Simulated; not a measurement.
`[SnH3][I]` + `CCOC(F)F` → `CC[O][SnH3]` + `FC(F)I` at 700 K and 1 bar (formal exchange of groups at the Sn–I bond).

Computed with an electronic-structure code on PBE0-D4/def2-TZVP structures; ΔE is electronic, products minus reactants. CBS: MP2 limit from def2 TZ/QZ plus the TZ coupled-cluster correction, frozen cores. def2 core potentials past Kr. For I, Sn outer-core shells are correlated without core-valence functions, which leaves a few kJ/mol of doubt a bond. One conformer a species, not always the lowest.

| species | CCSD(T)/CBS energy (Eh) | H − E (kJ/mol) | S (J/(mol·K)) |
| --- | --- | --- | --- |
| `[SnH3][I]` | -513.29032 | 98.6 | 359.1 |
| `CCOC(F)F` | -392.52276 | 324.0 | 456.9 |
| `CC[O][SnH3]` | -370.09955 | 316.9 | 478.6 |
| `FC(F)I` | -535.65810 | 101.8 | 363.3 |

H − E and S are ideal-gas, rigid-rotor, harmonic terms from PBE0-D4/def2-TZVP, for one conformer and one mirror image of each species. 1 Eh = 2625.50 kJ/mol, R = 8.31446 J/(mol·K).

Q: By hand: ΔE, ΔH, ΔS and ΔG.

A: ΔE = (-370.09955) + (-535.65810) − (-513.29032) − (-392.52276) = 0.05543 Eh = 145.5 kJ/mol. Δ(H − E) = 316.9 + 101.8 − 98.6 − 324.0 = -3.9, so ΔH = 141.6 kJ/mol. ΔS = 478.6 + 363.3 − 359.1 − 456.9 = 25.9 J/(mol·K). ΔG = 141.6 − 700 × (25.9)/1000 = 123.5 kJ/mol.

Q: By hand: the equilibrium constant, and the temperature at which ΔG would vanish if ΔH and ΔS stayed fixed.

A: log₁₀ K = −ΔG/(RT ln 10) = -9.2. ΔG = 0 at ΔH/ΔS = 5467 K, far beyond where these terms or the molecules hold.

ΔH outweighs TΔS. A doubt of 5 kJ/mol in ΔE shifts log₁₀ K by 0.4 here. Other conformers and mirror images would add mixing entropy, several J/(mol·K) or more a flexible species. Modes under 60 cm⁻¹, often nearly free rotors, make the harmonic entropy too high. These are equilibria of isolated gas molecules and say nothing of rates. Largest T1 diagnostic: 0.013 (customary marks: 0.02 for closed shells, 0.045 for open ones).

Wall times of runs on species here (5 to 12 atoms): PBE0-D4/def2-TZVP relaxation (4 runs), 6 to 26 s each; PBE0-D4/def2-TZVP vibrational analysis (4 runs), 27 s to 3.2 min each. They ran on 2 to 4 threads of Arm Neoverse V1 (where recorded). Some hosts were shared with other jobs. The program was a development build.
